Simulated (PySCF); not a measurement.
Pb(IV) with different ligands

Computed with PySCF 2.14.0, PBE0, def2-SVP on the ligands, density fitting, scalar-relativistic core potentials, no spin-orbit coupling, vacuum. The metal has def2-SVP with ECP60. Each complex is relaxed within the symmetry of a template of the same shape. Distances are means of the shortest metal–ligand contacts, charges and spins Mulliken's; removal energies are rigid, with the ligand's formal charge and no counterpoise, so too large; for an anion taken off a cation in vacuum most of it is the attraction of opposite charges, and multiply charged cations can part far more cheaply with an electron moved from ligand to metal.

```tsv
complex	point group	M–first ligand (Å)	charge on M (e)	HOMO–LUMO gap (eV)	removal of one first-named ligand (eV)	strongest infrared band, degenerate modes summed (cm⁻¹)	unstable modes (below −25 cm⁻¹)
[PbCl2]2+	D∞h	2.326	1.41	3.60	25.96	409	0
```

**Question.** Order these by the energy to remove one first-named ligand, lowest first.
A. [PbI2]2+
B. [Pb(SH)2]2+
C. [PbF2]2+
D. [Pb(CN)2]2+
E. [Pb(OCH3)2]2+

**Answer.** A (22.76), E (23.09), D (24.59), B (25.33), C (29.39).

**Question.** What else do they give?

**Answer.** 
| complex | point group | M–first ligand (Å) | charge on M (e) | HOMO–LUMO gap (eV) | removal of one first-named ligand (eV) | strongest infrared band, degenerate modes summed (cm⁻¹) | unstable modes (below −25 cm⁻¹) |
| --- | --- | --- | --- | --- | --- | --- | --- |
| [PbI2]2+ | D∞h | 2.642 | 0.99 | 2.68 | 22.76 | 232 | 0 |
| [Pb(CN)2]2+ | D∞h | 2.056 | 1.44 | 5.13 | 24.59 | 2268 | 0 |
| [Pb(SH)2]2+ | C2 | 2.426 | 1.13 | 3.39 | 25.33 | 2575 | 0 |
| [Pb(OCH3)2]2+ | C2 | 2.218 | 1.41 | 1.39 | 23.09 | 2576 | 0 |
| [PbF2]2+ | D∞h | 1.938 | 2.09 | 5.33 | 29.39 | 132 | 0 |

Moved off a saddle point of the template and relaxed again: [Pb(OCH3)2]2+. One start shape was tried for each, so a minimum needn't be the lowest isomer. Small gap, closed shell not tested for a spin-broken solution: [Pb(OCH3)2]2+.

Timing: 24 timed runs behind this (inputs of 3 to 11 atoms) took 0.2 s to 3 min of wall time each (median 5.8 s), on 2 threads of Arm Neoverse V1 or Arm Neoverse V2. The hosts were shared, so the times are rough.
